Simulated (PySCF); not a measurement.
## NQR parameters of `C[N+]#[C-]->[Pd]([Br])([Br])<-[C-]#[N+]C`, C$_{4}$H$_{6}$Br$_{2}$N$_{2}$Pd

Geometry (Å), atoms numbered from 1 in this order:
```xyz
15

Pd    0.0091   -0.0050    0.0059
Br    2.4563   -0.0419   -0.0134
C     0.0239    1.9463   -0.0007
N     0.0204    3.1070   -0.0071
C     0.0004    4.5116   -0.0185
H     0.8216    4.8908   -0.6431
H     0.1223    4.8925    1.0054
H    -0.9584    4.8660   -0.4230
Br   -2.4390    0.0309    0.0259
C    -0.0112   -1.9561    0.0110
N    -0.0158   -3.1168    0.0149
C    -0.0155   -4.5217    0.0216
H    -0.0733   -4.8970   -1.0101
H    -0.8824   -4.8915    0.5873
H     0.9089   -4.8910    0.4881
```

[PySCF 2.14.0: field gradients with picture change; PBE0/pcSseg-1 (x2c-TZVPall-2c with s functions decontracted on Br, x2c-TZVPall-2c with s functions decontracted on Pd), spin–orbit X2C-1e with SNSO screening, isolated molecule, Gaussian nuclear model, PBE0-D3(BJ)/def2-SVP geometry]

Quadrupole moments (barn): 105Pd 0.66, 79Br 0.313, 14N 0.02044. Density functionals give field gradients at transition metals only roughly, most of all for d10 centres.

Q: Give Vzz, the asymmetry η and eQq/h.

A: 
| nucleus | atoms | Vzz (au) | η | eQq/h (MHz) |
| --- | --- | --- | --- | --- |
| 105Pd | Pd1 | 0.922 | 0.68 | 142.9 |
| 79Br | Br2/Br9 | 5.342 | 0.12 | 392.9 |
| 14N | N4/N11 | 0.191 | 0.46 | 0.92 |

Q: Where would the pure NQR of 79Br at Br2/Br9 lie?

A: I = 3/2: ν = ½|eQq/h|(1 + η²/3)^½ = 197 MHz, an estimate for the free molecule; solids mostly lie some per cent lower.

Q: What do the heavy atoms' gradients become without picture change?

A: 
```csv
atoms,with picture change,without
Pd1,0.922,0.858
Br2/Br9,5.342,5.517
```

Vzz in au. Without picture change the untransformed operator acts on decoupled orbitals, whose amplitude near the nucleus is too large, though p and d parts of opposite sign can make the total fall.

Time and hardware: the PySCF run behind this (15 atoms in its input) needed 23 min on one thread of Arm Neoverse V1, with a peak memory of 2.9 GiB. The host was shared, so the time is rough.
